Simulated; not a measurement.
Species: Cf I. Configuration: [Rn] 5f9 6d1 7s2 (not the ground configuration). Method: Dirac Kohn-Sham, PBEsol, spin-unpolarised, spherical densities, point nucleus; open shells are shared between the two j in proportion to 2j + 1; computed with a radial shooting solver on a logarithmic mesh with Libxc functionals.

Normalised radial functions P(r) = r R(r) (large component), r in bohr:

r            6p3/2    5f7/2
0.0006014   0.0006   0.0000
0.0007058   0.0008   0.0000
0.0008282   0.0011   0.0000
0.0009719   0.0015   0.0000
0.001141    0.0019   0.0000
0.001338    0.0026   0.0000
0.001571    0.0035   0.0000
0.001843    0.0046   0.0000
0.002163    0.0061   0.0000
0.002538    0.0081   0.0000
0.002979    0.0106   0.0000
0.003496    0.0139   0.0000
0.004102    0.0182   0.0000
0.004814    0.0237   0.0000
0.005649    0.0306   0.0000
0.006577    0.0387   0.0000
0.007718    0.0492   0.0001
0.009057    0.0618   0.0001
0.01063     0.0767   0.0002
0.01247     0.0936   0.0004
0.01464     0.1121   0.0007
0.01718     0.1311   0.0012
0.02016     0.1488   0.0021
0.02365     0.1626   0.0037
0.02776     0.1691   0.0063
0.03257     0.1639   0.0107
0.03823     0.1427   0.0177
0.04486     0.1021   0.0289
0.05264     0.0415   0.0461
0.06178    -0.0354   0.0715
0.0725     -0.1183   0.1079
0.08508    -0.1901   0.1574
0.09984    -0.2289   0.2210
0.1172     -0.2138   0.2969
0.1375     -0.1337   0.3788
0.1613      0.0025   0.4549
0.1893      0.1604   0.5077
0.2222      0.2853   0.5162
0.2607      0.3194   0.4605
0.306       0.2288   0.3283
0.3591      0.0263   0.1214
0.4214     -0.2223  -0.1416
0.4945     -0.4179  -0.4256
0.5803     -0.4689  -0.6861
0.681      -0.3333  -0.8811
0.7991     -0.0417  -0.9840
0.9378      0.3177  -0.9911
1.092       0.6264  -0.9240
1.281       0.8394  -0.8014
1.503       0.9046  -0.6534
1.764       0.8358  -0.5035
2.07        0.6791  -0.3680
2.43        0.4903  -0.2556
2.851       0.3155  -0.1691
3.346       0.1803  -0.1064
3.927       0.0905  -0.0633
4.608       0.0392  -0.0351
5.407       0.0143  -0.0179
6.346       0.0043  -0.0082
7.447       0.0010  -0.0034
8.739       0.0002  -0.0012
10.26       0.0000  -0.0004
12.03       0.0000  -0.0001

6p3/2: eigenvalue -24.014 eV, 4 radial nodes at r = 0.0576, 0.161, 0.365, 0.815 bohr, <r> = 1.71 bohr, 90 % of the charge inside 2.48 bohr. 5f7/2: eigenvalue -7.371 eV, 1 radial node at r = 0.388 bohr, <r> = 1.17 bohr, 90 % of the charge inside 1.88 bohr.

Run time: the calculation behind this took 0.3 s of wall time on one thread (processor not recorded).
